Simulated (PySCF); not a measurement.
# Identify the compound

Molecular formula: C5H8O4Si. Simulated spectra:

¹H NMR (400 MHz, computed): δ 6.37 (br s, 1H), 4.74 (s, 1H), 3.89 (s, 6H).

¹³C{¹H} NMR (computed): δ 157.6 (C), 98.5 (C), 97.4 (C), 50.6 (CH3, 2C).

Method: structure optimised with GFN2-xTB, GIAO PBE0/pcSseg-1 shieldings, in PySCF 2.14 (non-relativistic Hamiltonian, in vacuum, fast rotation and ring inversion assumed for equivalent nuclei, one computed conformer).

Scale: ¹H, ¹³C against TMS (reference shieldings calculated alike).

Which candidate is it?
A. C[SiH2]C(=O)O[C@@H]1OCC1=O
B. C[SiH2]C(=O)O[C@H]1CC(=O)O1
C. CO[SiH](C#CC(=O)O)OC
D. CC(=O)O[SiH2]OC(C)=C=O

Results:

C. 

- The formula gives 3 degrees of unsaturation (no ring in the answer).
- 4 carbon signals for 5 carbons: some carbons are equivalent by symmetry or fast rotation.
- Carbon types of the structure: 3 × C, 2 × CH3, leaving 2 H on heteroatoms.
- δC 157.6: carboxylic acid carbon; lone-pair donation from the attached heteroatom keeps it upfield of a ketone carbonyl.
- δC 98.5, 97.4: alkyne carbon; the triple bond shields along its axis, which puts it between sp3 and sp2 carbons.
- δC 50.6: methyl carbon bonded to O; the inductive effect lowers its shielding.
- δH 6.37: hydrogen on an acid hydroxyl oxygen; labile proton, position sensitive to the medium.
- δH 3.89: hydrogen on a methyl carbon bonded to O; its carbon carries O, hence the downfield position.

The others: C[SiH2]C(=O)O[C@@H]1OCC1=O would give 5 carbon signals, not 4; C[SiH2]C(=O)O[C@H]1CC(=O)O1 would give 5 carbon signals, not 4; CC(=O)O[SiH2]OC(C)=C=O would give 5 carbon signals, not 4.

The OH or NH signal is concentration- and solvent-dependent in practice; the value given is the gas-phase one. Shifts are as computed. Against solution values, carbons near 30 ppm lie about +3 ppm off and those near 130 ppm about +5 ppm. Of 1309 compounds with measured shifts, 239 miss one by over three times the rms of a fit or turn the order of signals round; such compounds aren't used in these exercises. Hydrogen bonding in solution deshields acid and N–H amide carbonyl carbons by as much as 10 ppm beyond these values. No couplings were computed; multiplicities are counted from neighbouring protons, with m where these are inequivalent, close in shift, in a saturated or five-membered ring or joined by F or P, and br s for small geminal =CH2 splittings.

Timing: 4 timed runs behind this (PBE0/pcSseg-1 NMR shielding; inputs of 18 atoms) took 52 to 98 s of wall time each, on one thread of Arm Neoverse N1 or Arm Neoverse V2. The hosts were shared, so the times are rough.
